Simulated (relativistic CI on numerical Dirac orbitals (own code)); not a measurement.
## Energy levels of Lr94+

These numbers are calculated, not measured: Dirac-Coulomb-Breit CI, orbitals from a KLI potential per configuration, model QED (radiative potential, 1s self-energy scaled to tabulated hydrogen-like ionisation energies), unscaled Slater integrals (own radial code, finite nucleus).

Configuration list (outside the closed core 1s2): 2s2.2p5, 2s.2p6, 2s2.2p4.3s, 2s2.2p4.3p, 2s2.2p4.3d, 2p6.3s, 2p6.3p, 2s.2p5.3s, 2p6.3d, 2s.2p5.3p, 2s2.2p4.4s, 2s.2p5.3d, 2s2.2p4.4p, 2s2.2p4.4d, 2s2.2p4.4f, 2s2.2p3.3s2. Levels of other configurations are missing.

```
No.  Configuration  Term     J  E (10³ cm⁻¹)   %  Next component (%)  Landé g
 41     2s2.2p4.4s    2S   1/2        193005  66               23 4P    1.977
 42      2s.2p5.3s   2P°   3/2        193185  77              17 4P°    1.355
 43      2s.2p5.3p    2D   5/2        193694  44               39 4D    1.260
 44      2s.2p5.3p    4P   3/2        193729  44               28 4S    1.583
 45     2s2.2p4.4p   2P°   1/2        193767  73              19 4D°    0.643
 46      2s.2p5.3p    2P   1/2        194855  43               30 2S    1.280
 47      2s.2p5.3p    2D   3/2        194859  59               20 4D    0.946
 48     2s2.2p4.4p   4D°   7/2        199517  67              33 2F°    1.286
 49     2s2.2p4.4p   2D°   5/2        199524  52              39 4P°    1.283
 50     2s2.2p4.4p   2P°   1/2        199534  51              37 2S°    1.209
 51     2s2.2p4.4p   2P°   3/2        199771  52              25 2D°    1.273
 52     2s2.2p4.4d    2F   7/2        200187  39               29 2G    1.059
 53     2s2.2p4.4d    4D   5/2        200200  30               30 2F    1.095
 54     2s2.2p4.4d    4D   3/2        200207  29               28 2D    1.163
 55     2s2.2p4.4d    4P   1/2        200221  54               23 2P    1.712
 56     2s2.2p4.4p   2P°   3/2        200417  69              10 4D°    1.316
 57     2s2.2p4.4d    2D   3/2        201042  72               16 4F    0.787
 58     2s2.2p4.4d    4F   9/2        201596  67               33 2G    1.220
 59     2s2.2p4.4d    2F   7/2        201599  50               40 4D    1.216
 60     2s2.2p4.4d    2P   1/2        201664  65               21 2S    1.112
 61     2s2.2p4.4d    2D   5/2        201765  54               18 4P    1.201
 62     2s2.2p4.4d    2P   3/2        201768  48               32 2D    1.194
 63     2s2.2p4.4f   2G°   9/2        201936  40              31 2H°    1.029
 64     2s2.2p4.4f   2G°   7/2        201946  35              25 4F°    1.018
 65     2s2.2p4.4f   2F°   5/2        201955  36              33 4F°    0.986
 66     2s2.2p4.4f   4D°   3/2        201963  43              33 2D°    0.895
 67     2s2.2p4.4f   4D°   1/2        201966  67              33 2P°    0.278
 68     2s2.2p4.4d    2D   5/2        202501  69                9 4D    1.184
 69     2s2.2p4.4f   4G°  11/2        202580  67              33 2H°    1.177
 70     2s2.2p4.4f   2G°   9/2        202585  49              40 4F°    1.169
```

Energies count from the lowest computed level; ° marks odd parity.

The mean weight of the leading LS term, summed over parents, in these 30 levels is 54 %, and that of the leading jj configuration (from the same eigenvectors) 100 %, so jj coupling describes them better and the LS labels are nominal.

At this charge energies of transitions that change n are usually good to better than 1 %, and those within a shell (Δn = 0) to a few per cent.

LS names give the leading component of a level, which can be under half, so a name can repeat, a term be missing and a line seem to break the LS rules.

Timing: the run behind this took 0.76 s (wall time) on one thread (processor not recorded).
